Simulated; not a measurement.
Molecular dynamics of C3H9BFOP

The input (input.yaml):

```yaml
crystal:
  periodic: [false, false, false]
  atoms:
    - { symbol: C, position_ang: [0.10953, -1.739277, -0.472374] }
    - { symbol: C, position_ang: [-0.045827, -0.31039, 0.136322] }
    - { symbol: C, position_ang: [1.382799, 0.38977, 0.194874] }
    - { symbol: O, position_ang: [2.404528, -0.423467, 0.872067] }
    - { symbol: B, position_ang: [-1.072422, 0.629934, -0.668202] }
    - { symbol: F, position_ang: [-1.403108, 0.289731, -1.909494] }
    - { symbol: P, position_ang: [-1.604505, 2.314143, 0.057527] }
    - { symbol: H, position_ang: [-0.79841, -2.347525, -0.302072] }
    - { symbol: H, position_ang: [0.287521, -1.683301, -1.562934] }
    - { symbol: H, position_ang: [0.974435, -2.25324, -0.008797] }
    - { symbol: H, position_ang: [-0.378806, -0.412947, 1.193513] }
    - { symbol: H, position_ang: [1.768722, 0.537994, -0.840867] }
    - { symbol: H, position_ang: [1.265425, 1.403673, 0.662829] }
    - { symbol: H, position_ang: [1.995083, -0.490295, 1.824709] }
    - { symbol: H, position_ang: [-1.979371, 1.784812, 1.316545] }
    - { symbol: H, position_ang: [-2.928393, 2.287884, -0.449346] }
basis:
  gaussian: { orbitals: STO-3G }
hamiltonian:
  xc: pbe
  dispersion: d4
md:
  timestep: 0.5
  n_steps: 213
  ensemble: nvt_langevin
  temperature: 300.0
  initial_velocities: maxwell_boltzmann
  seed: 635425
  friction: 0.001
scf:
  lower_state_search: "off"
```

Command:

```bash
$ dft run input.yaml --threads 1 --pin off --max-ram 2048MiB --backend cpu --events-out ev --progress --plain --runs-dir out
```

It starts from a relaxed structure.

Output, in part (step lines, the closing report, with atoms numbered from 0):

```
md step     0: t =     0.00 fs  T =   281.2 K  F+E_penalty+E_count = -17753.72786425 eV  E_kin = 0.581670 eV  (15 SCF iters)
[... lines left out ...]
Total energy: -17753.50040135 eV, -652.4291059949 hartree
Atom 0 at     0.437127    -1.657786    -0.573126 Å, force     0.886016    -0.663069     1.053127 eV/Å
Atom 1 at     0.118156    -0.349964     0.249676 Å, force    -0.801968     1.039767    -2.394762 eV/Å
Atom 2 at     1.380674     0.576464     0.422580 Å, force     1.038088    -1.216416    -0.580637 eV/Å
Atom 3 at     2.472538    -0.139714     1.131486 Å, force    -0.186439     0.357367     0.308874 eV/Å
Atom 4 at    -0.997682     0.526599    -0.597899 Å, force    -0.634440    -0.284804    -0.121226 eV/Å
Atom 5 at    -1.558707    -0.003311    -1.700573 Å, force     0.675128     0.180738     0.685529 eV/Å
Atom 6 at    -1.516661     2.327434    -0.109204 Å, force     0.602458    -0.404959     0.005095 eV/Å
Atom 7 at    -0.394685    -2.395337    -0.544545 Å, force     0.089715     0.232148     0.231546 eV/Å
Atom 8 at     0.622343    -1.449679    -1.633320 Å, force     0.012968     0.410905    -0.368532 eV/Å
Atom 9 at     1.375497    -2.168879    -0.197499 Å, force    -0.787926     0.408077    -0.064777 eV/Å
Atom 10 at    -0.256725    -0.553166     1.248578 Å, force    -0.382736    -0.541910     0.856111 eV/Å
Atom 11 at     1.804446     0.793849    -0.593886 Å, force    -0.075944     0.068375     0.272430 eV/Å
Atom 12 at     1.112949     1.541414     0.893775 Å, force    -0.245010     0.380958     0.288042 eV/Å
Atom 13 at     2.043522    -0.233513     2.083189 Å, force     0.141983    -0.013802    -0.333766 eV/Å
Atom 14 at    -1.874887     1.889547     1.184083 Å, force    -0.100579     0.116487     0.222305 eV/Å
Atom 15 at    -2.830860     2.209725    -0.606055 Å, force    -0.231311    -0.069860    -0.059358 eV/Å
Dipole moment:    -0.318055    -0.019450     0.101128 e Å
```

The steps, from the saved trajectory:

| time (fs) | T (K) | potential energy less start (eV) |
| --- | --- | --- |
| 0 | 281 | 0.000 |
| 3.5 | 195 | 0.173 |
| 7 | 122 | 0.306 |
| 10.5 | 165 | 0.219 |
| 14 | 148 | 0.238 |
| 17.5 | 118 | 0.295 |
| 21 | 146 | 0.236 |
| 24.5 | 146 | 0.236 |
| 28 | 134 | 0.260 |
| 31.5 | 154 | 0.221 |
| 35 | 135 | 0.259 |
| 38.5 | 111 | 0.316 |
| 42 | 153 | 0.220 |
| 45.5 | 167 | 0.188 |
| 49 | 129 | 0.277 |
| 52.5 | 107 | 0.315 |
| 56 | 116 | 0.302 |
| 59.5 | 118 | 0.296 |
| 63 | 116 | 0.307 |
| 66.5 | 137 | 0.269 |
| 70 | 165 | 0.217 |
| 73.5 | 169 | 0.191 |
| 77 | 169 | 0.190 |
| 80.5 | 137 | 0.252 |
| 84 | 116 | 0.286 |
| 87.5 | 116 | 0.295 |
| 91 | 128 | 0.265 |
| 94.5 | 152 | 0.214 |
| 98 | 161 | 0.207 |
| 101.5 | 146 | 0.227 |
| 105 | 144 | 0.233 |

The run went to its last step. The mean temperature of the second half is 54 % below the set value. A run of 0.11 ps of so small a system gives no equilibrium averages. Limits of this set-up: minimal basis.

The same pairs are bonded in the first frame and the last. Pairs count as bonded within 1.25 times the sum of covalent radii (0.12 Å more for H–H).

Last frame:

```xyz
16
Properties=species:S:1:pos:R:3
C 0.437 -1.658 -0.573
C 0.118 -0.350 0.250
C 1.381 0.577 0.423
O 2.473 -0.140 1.131
B -0.998 0.527 -0.598
F -1.559 -0.003 -1.701
P -1.517 2.327 -0.109
H -0.395 -2.395 -0.544
H 0.622 -1.450 -1.633
H 1.375 -2.169 -0.198
H -0.257 -0.553 1.249
H 1.804 0.794 -0.594
H 1.113 1.541 0.894
H 2.043 -0.234 2.083
H -1.875 1.889 1.184
H -2.831 2.210 -0.606
```

Time of the run: 6 min on 1 thread of Intel(R) Xeon(R) 6975P-C (Granite Rapids), with other jobs on the host, peak memory 0.11 GiB.
